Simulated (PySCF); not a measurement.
Magnetic susceptibility: `InChI=1S/C2H7BBrN/c1-2-3(4)5/h2,5H2,1H3`

Cartesian coordinates in Å; atom numbers follow the order of the lines, from 1:
```xyz
12

C    -1.0622   -0.0231    0.2811
C    -0.2628    1.1761   -0.2167
B     1.2925    1.0974   -0.0001
N     1.9354    0.0182    0.5929
Br    2.4079    2.5847   -0.5877
H    -2.1416    0.0969    0.1037
H    -0.7562   -0.9536   -0.2246
H    -0.9310   -0.1775    1.3647
H    -0.4390    1.3422   -1.2946
H    -0.6181    2.1074    0.2593
H     2.9367   -0.0252    0.7274
H     1.4286   -0.7929    0.9237
```

Computed, not measured: PySCF 2.14.0, GIAO PBE0/pcSseg-1 magnetisability, rotational g tensor and spin-rotation constants, non-relativistic, gas phase. Geometry: PBE0-D3(BJ)/def2-SVP.

The calculation is non-relativistic, which matters for the atoms heavier than Zn.

What are the magnetisability and the molar susceptibility?

Isotropic -1249 × 10⁻³⁰ J/T², or -75.2 × 10⁻⁶ cm³/mol; principal values -1297, -1282, -1169 × 10⁻³⁰ J/T², anisotropy 121 × 10⁻³⁰ J/T² (root of half the summed squared differences of the principal values). The susceptibility is in cgs units.

Split it along the inertial axes a, b, c into diamagnetic and paramagnetic parts about the centre of mass, with the quadrupole moment.


```tsv
axis	χ (10⁻⁶ cm³/mol)	diamagnetic (10⁻⁶ cm³/mol)	paramagnetic (10⁻⁶ cm³/mol)	summed x² of all electrons (Å²)	quadrupole Θ (D Å)
a	-77.1	-264.5	187.4	197.2	-0.60
b	-70.5	-889.8	819.3	49.8	+4.95
c	-78.1	-1047.8	969.7	12.5	-4.35
```
Anisotropies 2χaa − χbb − χcc = -5.6 and 2χbb − χaa − χcc = +14.1 × 10⁻⁶ cm³/mol. Θ is traceless in Buckingham's convention.

And the rotational g tensor?


| axis | rotational constant (GHz) | g | nuclear part | electronic part |
| --- | --- | --- | --- | --- |
| a | 7.1278 | +0.0079 | 0.6354 | -0.6275 |
| b | 1.4577 | -0.0051 | 0.5559 | -0.5611 |
| c | 1.2286 | +0.0032 | 0.5629 | -0.5597 |

Asymmetric top; isotopes 11B, 79Br, 12C, 1H, 14N; no vibrational averaging.

Timing: the PySCF run behind this (12 atoms in its input) took 17 s on one thread of Intel Xeon Platinum 8488C, with a peak memory of 0.84 GiB. The host was shared with other jobs.
